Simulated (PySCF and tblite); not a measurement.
Values are calculated unless marked as measured or tabulated.
5 regioisomers of C₈H₃FN₂:

```json
{"isomer": "A", "SMILES": "[N:1]#[C:2][c:3]1[cH:4][cH:5][c:6]([F:7])[cH:8][c:9]1[C:10]#[N:11]"}
{"isomer": "B", "SMILES": "[N:1]#[C:2][c:3]1[cH:4][cH:5][cH:6][c:7]([C:8]#[N:9])[c:10]1[F:11]"}
{"isomer": "C", "SMILES": "[N:1]#[C:2][c:3]1[cH:4][cH:5][c:6]([F:7])[c:8]([C:9]#[N:10])[cH:11]1"}
{"isomer": "D", "SMILES": "[N:1]#[C:2][c:3]1[cH:4][cH:5][c:6]([C:7]#[N:8])[c:9]([F:10])[cH:11]1"}
{"isomer": "E", "SMILES": "[N:1]#[C:2][c:3]1[cH:4][cH:5][cH:6][c:7]([F:8])[c:9]1[C:10]#[N:11]"}
```

Protocol: conformer search, at most 6 conformers an isomer, GFN2-xTB geometries, energies PBE0/6-31G* (D3(BJ) added where defined), weights at 298.15 K with GFN2-xTB thermal terms. Programs: PySCF with density fitting and tblite.

Q: Rank the isomers by free energy at 298.15 K.

A: 
```
isomer  ΔG (kcal/mol)  ΔE, lowest conformer  conformers  largest weight %  rms dipole (D)
     C            0.0                   0.0           1               100            3.77
     D            0.5                   0.4           1               100            1.20
     A            0.8                   0.8           1               100            5.95
     B            1.8                   1.3           1               100            5.27
     E            2.1                   2.1           1               100            7.07
```

Run time: the calculation behind this (14 atoms in its input) took 4.2 min on one thread of Arm Neoverse N1, with a peak memory of 0.94 GiB. The host was shared, so the time is rough.
